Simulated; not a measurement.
Species: Bk30+. Configuration: [Kr] 4d10 4f14 5s2 5p5. Calculated with a radial shooting solver on a logarithmic mesh with Libxc functionals: scalar-relativistic Kohn-Sham, LB94 model potential, spin-polarised, spherical densities, finite nucleus; open shells are filled with parallel spins first (spin-orbit coupling, left out, can overturn this in heavy ions); Fermi nuclear charge, rms radius 5.82 fm (estimated from 0.836 A^(1/3) + 0.57 fm).

Normalised radial functions P(r) = r R(r), r in bohr:

```
   r/bohr * 4f down (the largest magnitude, 1.87, reaches the edge; | marks zero)
 0.001676 *
 0.002165 *
  0.00282 *
 0.003672 *
 0.004743 *
 0.006176 *
 0.007978 *
  0.01039 *
  0.01353 *
  0.01747 *
  0.02275 *
  0.02939 |*
  0.03827 | *
  0.04983 |  *
  0.06437 |      *
  0.08382 |            *
   0.1083 |                      *
    0.141 |                                  *
   0.1836 |                                               *
   0.2371 |                                                      *
   0.3088 |                                                    *
   0.3989 |                                         *
   0.5194 |                        *
   0.6763 |          *
   0.8736 |  *
    1.138 *
    1.469 *
    1.913 *
```

4f down: eigenvalue -1335.3 eV, 0 radial nodes, <r> = 0.313 bohr, 90 % of the charge inside 0.478 bohr.

Timing: the run behind this took 0.32 s of wall time on one thread (processor not recorded).
